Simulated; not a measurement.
Input (RI-MP2/def2-TZVPP): A basis named .json is the Basis Set Exchange file of that set.

Input:
```yaml
crystal:
  periodic: [false, false, false]
  atoms:
    - {symbol: Sb, position_ang: [0.07980027, 0.06386829, 0.02720555]}
    - {symbol: F, position_ang: [-1.36203063, -1.09010362, -0.46434421]}
    - {symbol: F, position_ang: [-0.74203676, 1.85000802, 0.17766240]}
    - {symbol: F, position_ang: [1.65186583, -1.12182472, 0.13251701]}
basis:
  gaussian:
    orbitals: def2-TZVPP
    fitting: {mean_field: def2-universal-jkfit, correlation: def2-TZVPP-RIFIT.json}
magnetization: {spin_polarized: true, initial_magnetization: 2}
correlation: {method: mp2, electrons: outside_noble_gas}
```

End of the output:

```
integrals: 0.07 GiB planned
449 factors; integrals over basis functions are off by at most 1.6e0 eV
412 factors; integrals over basis functions are off by at most 5.5e-1 eV
mean field: 0.39 GiB planned
mean field evaluation 1: about -14627.3312 eV, gradient 3.2e1 eV
mean field evaluation 2: about -14629.4373 eV, gradient 2.4e1 eV
mean field evaluation 4: about -14631.0800 eV, gradient 9.0e-1 eV
mean field evaluation 8: about -14631.0962 eV, gradient 1.5e-6 eV
mean field -14631.09616588 eV, -537.6828667829 hartree, gradient 1.5e-6 eV, S^2 2.037474; 0 other end points of the search recorded, 0 dependent functions left out
12 core orbitals not correlated
reference -14631.09616588 eV, -537.6828667829 hartree; 14, 12 occupied and 117, 119 virtual orbitals, 412 factors
second order -23.47299563 eV of doubles, -0.00000000 eV of singles
Total energy: -14654.56916151 eV, -538.5454834616 hartree
```
